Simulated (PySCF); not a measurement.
## Nuclear repulsion and electron count by hand

System: H₂Zn, triplet, at a GFN2-xTB geometry (such geometries of metal compounds can be far from the true shape) (a higher spin typed on purpose: for a closed-shell molecule this is an excited state). Level: BHANDHLYP/def2-SVPD run with PySCF. Sums are taken with unrounded values, so a last digit can differ.

Coordinates (Å):

```
atom         x         y         z
----  --------  --------  --------
Zn1    0.00700   0.00573   0.09593
H2     0.06721  -1.18649  -1.38585
H3    -0.27730   1.01473  -1.49207
```

Task: Work out the nuclear repulsion energy and the numbers of alpha and beta electrons.

Result: In atomic units each pair adds Z_i Z_j / r_ij, with r in bohr (1 bohr = 0.529177 Å).
| pair | r (Å) | r (bohr) | Z_i Z_j | term (Eh) |
|---|---|---|---|---|
| Zn1-H2 | 1.9028 | 3.5958 | 30 | 8.3431 |
| Zn1-H3 | 1.9028 | 3.5958 | 30 | 8.3431 |
| H2-H3 | 2.2305 | 4.2151 | 1 | 0.2372 |
The sum is 16.9234 Eh; PySCF gives 16.9234 Eh. The atomic numbers add up to 32, so at charge +0 there are 32 electrons; multiplicity 3 means 2 unpaired, so 17 alpha and 15 beta.
